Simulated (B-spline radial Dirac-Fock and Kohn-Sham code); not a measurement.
These are calculated numbers from a radial B-spline solver; the model is relaxed Dirac-Fock hole states (ΔSCF) with Breit and QED corrections and a finite nucleus. Free neutral atoms.

Question: Order these X-ray lines by photon energy, lowest first.
A. Tl Lℓ
B. Fr Lα1
C. Tl Lβ2
D. Dy Lγ4
E. Os Lℓ
F. Ra Lβ15

Answer: E (7814.7 eV), A (8944.2 eV), D (9026.8 eV), B (12028.6 eV), C (12267.3 eV), F (14803.1 eV).
